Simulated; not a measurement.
Computed with an electronic-structure code.

Basis-set series for C$_{2}$H$_{5}$Cl$_{2}$Si$_{2}$ (`C=C[SiH](Cl)[SiH]Cl`) radical. Total charge 0; spin multiplicity 2. All single points use the PBE0-D4/def2-TZVP geometry. It is one conformer, not always the lowest.

Z-matrix (Å, degrees):
```
Si
C 1 1.851
Si 1 2.341 2 111.7
Cl 1 2.062 2 109.9 3 -117.7
H 1 1.484 2 111.2 3 122.2
C 2 1.330 1 124.4 3 112.0
H 2 1.089 1 116.5 3 -66.1
Cl 3 2.068 1 108.3 2 56.7
H 3 1.491 1 113.4 2 -62.2
H 6 1.086 2 121.8 1 -178.7
H 6 1.086 2 121.7 1 1.6
```

```
functional       basis  functions  energy (Eh)  HOMO (eV)  LUMO (eV)
   PBE0-D4    def2-SVP        125  -1577.48158      -6.23      -2.94
   PBE0-D4  def2-TZVPP        300  -1578.09185      -6.28      -2.96
   ωB97M-V    def2-SVP        125  -1577.98223      -7.91      -1.25
   ωB97M-V  def2-TZVPP        300  -1578.59392      -7.99      -1.33
```

Task: Give the rows for def2-QZVPP. (Estimate.)

Result: The calculation gave: 
```json
{"functional": "PBE0-D4", "basis": "def2-QZVPP", "functions": "544", "energy (Eh)": "-1578.14246", "HOMO (eV)": "-6.31", "LUMO (eV)": "-2.98"}
{"functional": "ωB97M-V", "basis": "def2-QZVPP", "functions": "544", "energy (Eh)": "-1578.64195", "HOMO (eV)": "-8.02", "LUMO (eV)": "-1.39"}
```

HOMO and LUMO are taken over both spins.

Wall-clock times of runs on this molecule (11 atoms): PBE0-D4/def2-SVP single point, 1.5 s; wB97M-V/def2-SVP single point, 2.8 s; B97M-V/def2-TZVPP single point, 3 s; wB97M-V/def2-TZVPP single point, 4.2 s; wB97M-V/def2-QZVPP single point, 6 s; PBE0-D4/def2-TZVP vibrational analysis, 83 s. They ran on one NVIDIA H100 GPU, with 3 threads (processor not recorded). Some GPUs were shared, and the program was a development build.
